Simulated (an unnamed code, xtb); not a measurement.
## Relative energy of two isomers of C4H10OSi

We compare X, `C[C@@H]1C[C@H]([SiH3])O1`, a singlet, with Y, `C[C@@H]1OC[C@@H]1[SiH3]`, a singlet. Both are isolated molecules in the gas phase, relaxed with r2SCAN-D4/def2-SVP.

Runs give these differences E(Y) − E(X): GFN2-xTB +0.99 kcal/mol; HF/STO-3G +0.17 kcal/mol (at GFN2-xTB geometries); r2SCAN-D4/def2-SVP//GFN2-xTB −1.26 kcal/mol.

Problem. Which of the two would you expect CCSD(T)/def2-SVP + ΔMP2/def2-TZVPP electronic energies to favour?

Solution. Not settled: CCSD(T)/def2-SVP + ΔMP2/def2-TZVPP gives E(Y) − E(X) = −1.27 kcal/mol, but this leans on the basis-set step: CCSD(T) alone gives −0.94 kcal/mol.

How the difference moves with the method:

```
                             level            geometry  E(Y) − E(X) (kcal/mol)  departure from the last row (kcal/mol)  job, with rough time for the two
                          GFN2-xTB            GFN2-xTB                     +0.99                                   +2.26                      optimisation
                         HF/STO-3G            GFN2-xTB                     +0.17                                   +1.44               single point, 0.4 s
      r2SCAN-D4/def2-SVP//GFN2-xTB            GFN2-xTB                     −1.26                                   +0.02               single point, 2.6 s
                r2SCAN-D4/def2-SVP  r2SCAN-D4/def2-SVP                     −1.08                                   +0.19                optimisation, 44 s
                       HF/def2-SVP  r2SCAN-D4/def2-SVP                     −0.84                                   +0.43           part of the CCSD(T) run
                      MP2/def2-SVP  r2SCAN-D4/def2-SVP                     −1.21                                   +0.06           part of the CCSD(T) run
                  CCSD(T)/def2-SVP  r2SCAN-D4/def2-SVP                     −0.94                                   +0.33                      single point
CCSD(T)/def2-SVP + ΔMP2/def2-TZVPP  r2SCAN-D4/def2-SVP                     −1.27                                                        single point, 38 s
```

As drawn, both hold the same kinds of bond in the same numbers.

GFN2-xTB puts the two in the other order. HF/STO-3G finds them nearly level. The largest departure from CCSD(T)/def2-SVP + ΔMP2/def2-TZVPP is that of GFN2-xTB, 2.26 kcal/mol. The last row adds to CCSD(T) the change of the MP2 difference between the two basis sets, here −0.33 kcal/mol.

With thermal terms from frequencies at re-optimised GFN2-xTB minima (ideal gas, soft modes damped towards free rotors, one conformer each, 298.15 K, 1 atm): the zero-point term adds +0.12 kcal/mol; ΔH is −1.21 and ΔG −1.04 kcal/mol.

The correlated steps freeze 10 core orbitals. Run with the unnamed code, xtb 6.7.1; the last row on 2 threads of Intel(R) Xeon(R) 6975P-C (Granite Rapids) on a shared host.
